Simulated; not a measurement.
Coupled-cluster diagnostics for Cu(AsH3)(OMe) (CH6AsCuO).

Geometry of the singlet (r2SCAN-D4/def2-SVP):

```csv
atom,x (Å),y (Å),z (Å)
Cu1,-0.0610,-0.3217,-0.3939
As2,0.5330,0.4259,-2.3929
H3,-0.0094,1.7479,-2.8918
H4,0.2405,-0.3712,-3.6466
H5,1.9873,0.7129,-2.7018
O6,-0.5627,-0.9989,1.1608
C7,-0.5338,-0.4234,2.4159
H8,0.4893,-0.1489,2.7665
H9,-0.9360,-1.1270,3.1781
H10,-1.1473,0.5042,2.5057
```

Correlated methods freeze 20 core orbitals; core or outer-core shells of As are correlated, in sets that lack core-valence functions.

Problem. Estimate the CCSD(T) correlation energy, the shares of MP2 and (T), T1 and the reference's ⟨S²⟩ for: charge 0, singlet, own geometry in def2-TZVP; and the rough time on 4 threads of Arm Neoverse N1 on a shared host.

Solution. 
```json
{"state": "charge 0, singlet, own geometry", "basis": "def2-TZVP", "correlation (eV)": "-31.581", "MP2 share (%)": "99.7", "(T) share (%)": "3.8", "T1": "0.023", "⟨S²⟩ (pure)": "0.00 (0.00)", "wall time": "2.7 min"}
```
Customary marks for T1 are 0.02 (closed shells), 0.045 (open shells) and about 0.05 (3d metals). T1 exceeds 0.02 in 1 of 1 rows and 0.045 in 0; the higher it lies, the less the single-reference result can be trusted.
